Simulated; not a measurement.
Reactions of Cl₂GeH₂Se (`[Cl][GeH]([Cl])[SeH]`).

Program: an electronic-structure code. Geometries: PBE0-D4/def2-TZVP. ΔE: electronic, gas phase. CBS: MP2 limit from def2 TZ/QZ plus the TZ coupled-cluster correction, frozen cores. This one scheme is used for every species. Functionals use def2-TZVPP. For Ge, Se outer-core shells are correlated without core-valence functions, which leaves a few kJ/mol of doubt a bond. Scalar relativity is left out up to krypton. Each species was taken in one conformer, which may not be the lowest.

```
                                                                             reaction  CCSD(T)/CBS(def2) (kJ/mol)
           `[Cl][GeH]([Cl])[SeH]` + `FB[SiH3]` → `FB([SiH3])[SeH]` + `[Cl][GeH2][Cl]`                         -23
         `[Cl][GeH]([Cl])[SeH]` + `C[O][GeH3]` → `C[O][GeH2][SeH]` + `[Cl][GeH2][Cl]`                         -11
            `[Cl][GeH]([Cl])[SeH]` + `C[SiH2]N` → `C[SiH](N)[SeH]` + `[Cl][GeH2][Cl]`                           ?
       `[Cl][GeH]([Cl])[SeH]` + `[SiH3][SeH]` → `[SeH][SiH2][SeH]` + `[Cl][GeH2][Cl]`                          -7
             `[Cl][GeH]([Cl])[SeH]` + acetaldehyde → `CC(=O)[SeH]` + `[Cl][GeH2][Cl]`                           ?
                      `[Cl][GeH]([Cl])[SeH]` + H₂Se → `[SeH][SeH]` + `[Cl][GeH2][Cl]`                          62
`[Cl][GeH]([Cl])[SeH]` + `C[O][GeH2][OH]` → `[OH][GeH]([Cl])[Cl]` + `C[O][GeH2][SeH]`                         -14
                   `[Cl][GeH]([Cl])[SeH]` + `N=C=O` → `O=C=[N][GeH]([Cl])[Cl]` + H₂Se                          13
```

Fill in the missing values. (An estimate is asked.)

Computed: `[Cl][GeH]([Cl])[SeH]` + `C[SiH2]N` → `C[SiH](N)[SeH]` + `[Cl][GeH2][Cl]`: -15.4 kJ/mol; `[Cl][GeH]([Cl])[SeH]` + acetaldehyde → `CC(=O)[SeH]` + `[Cl][GeH2][Cl]`: +64.5 kJ/mol.

Largest T1 diagnostic: 0.018, for `N=C=O`.

Wall times of runs on species here (3 to 11 atoms): PBE0-D4/def2-TZVPP single point (18 runs), 0.56 to 7 s each; PBE0-D4/def2-TZVP vibrational analysis (15 runs), 4.5 s to 2.4 min each. They ran on 2 to 4 threads of various AMD EPYC and Arm Neoverse processors (where recorded). Some hosts were shared with other jobs. The program was a development build.
